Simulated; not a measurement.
```yaml
crystal:
  periodic: [false, false, false]
  atoms:
    - {symbol: C, position_ang: [-1.313357, -1.586567, -2.008083]}
    - {symbol: N, position_ang: [-1.297576, -0.490766, -1.065050]}
    - {symbol: C, position_ang: [-2.613234, -0.053229, -0.684525]}
    - {symbol: Ti, position_ang: [0.404331, 0.165479, -0.621046]}
    - {symbol: Cl, position_ang: [1.618110, 0.661435, -2.475082]}
    - {symbol: N, position_ang: [0.153732, 1.676286, 0.464748]}
    - {symbol: C, position_ang: [0.457489, 1.911142, 1.850312]}
    - {symbol: C, position_ang: [-0.373252, 2.842815, -0.207429]}
    - {symbol: N, position_ang: [1.249591, -1.141649, 0.428389]}
    - {symbol: C, position_ang: [2.629449, -0.870939, 0.764555]}
    - {symbol: C, position_ang: [0.789399, -2.415381, 0.911144]}
    - {symbol: H, position_ang: [-1.833845, -1.312204, -2.935651]}
    - {symbol: H, position_ang: [-1.813963, -2.469991, -1.586771]}
    - {symbol: H, position_ang: [-0.294685, -1.880919, -2.282409]}
    - {symbol: H, position_ang: [-2.549075, 0.775057, 0.021689]}
    - {symbol: H, position_ang: [-3.195576, 0.277602, -1.556649]}
    - {symbol: H, position_ang: [-3.178700, -0.865459, -0.205332]}
    - {symbol: H, position_ang: [0.855666, 1.006613, 2.310950]}
    - {symbol: H, position_ang: [1.196617, 2.716523, 1.969585]}
    - {symbol: H, position_ang: [-0.441393, 2.209655, 2.408878]}
    - {symbol: H, position_ang: [-0.578184, 2.627333, -1.261547]}
    - {symbol: H, position_ang: [0.337595, 3.679730, -0.178465]}
    - {symbol: H, position_ang: [-1.312898, 3.179763, 0.253105]}
    - {symbol: H, position_ang: [2.779812, -0.851863, 1.853401]}
    - {symbol: H, position_ang: [3.302939, -1.629205, 0.342639]}
    - {symbol: H, position_ang: [2.945059, 0.100121, 0.368300]}
    - {symbol: H, position_ang: [-0.251622, -2.575361, 0.629036]}
    - {symbol: H, position_ang: [0.857258, -2.472803, 2.007135]}
    - {symbol: H, position_ang: [1.390816, -3.241319, 0.504572]}
basis:
  gaussian: {orbitals: x2c-TZVPPall, fitting: {mean_field: cc-pVTZ-jkfit}}
hamiltonian: {xc: {name: r2SCAN0}}
accuracy: high
output: {forces: true}
```

```sh
$ dft run in.yaml --threads 11 --pin off --events-out ev --progress --plain --max-ram 174080MiB --backend cuda --devices 0, --max-vram 75GiB
```

Q: How does the program answer? (Best estimate.)

A: The calculation gave: The program refused the input.
```
Functional definition: r2SCAN0
Error: <dir> the basis set cc-pVTZ-JKFIT has no functions for Ti
```
